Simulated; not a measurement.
GaH5O (SMILES O.[GaH3]) moved off its minimum; all values from the program, cores frozen in correlated methods.
(charge 0, multiplicity 1)
```xyz
7

Ga    -0.46468     0.18114    -0.04022
H     -0.70867     0.66411     1.48323
H      0.20325     1.37028    -1.07657
H     -1.19387    -1.07810    -0.72013
O      1.40119    -0.80532     0.31541
H      2.03897    -0.22921     0.60922
H      1.76246    -1.18805    -0.51272
```

Task: Give the forces (eV/Å), the total energy and the dipole at CCSD(T)/cc-pVTZ.

Result: 
```csv
atom,Fx,Fy,Fz
Ga1,0.255,0.893,-0.498
H2,-0.035,-0.164,-0.311
H3,-0.496,-0.773,0.623
H4,0.043,0.189,0.127
O5,-1.780,-2.668,-1.872
H6,2.400,2.226,1.196
H7,-0.387,0.297,0.736
```
Energy -2001.4673 hartree, dipole 3.93 D.
